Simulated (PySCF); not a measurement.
Electron correlation in N³⁺ (nitrogen, charge +3)

[He] 2s2, closed-shell 1S. Calculation: PySCF 2.14, in aug-cc-pwCVTZ (7s6p4d2f, 59 functions); the non-relativistic Hamiltonian (point nucleus). Frozen: 1s2; 2 electrons correlated.

With two correlated electrons CCSD is exact within the correlated space (frozen core and kept virtual orbitals).

| level | correlation energy (mhartree) |
| --- | --- |
| CCSD | -86.98 |

Diagnostics: T1 = 0.0069, D1 = 0.0098, largest double amplitude 0.154.

A double-excitation amplitude exceeds 0.15, a sign of near-degeneracy.

Cost of the coupled-cluster step: roughly 0.3 core-seconds, for 2 correlated electrons.
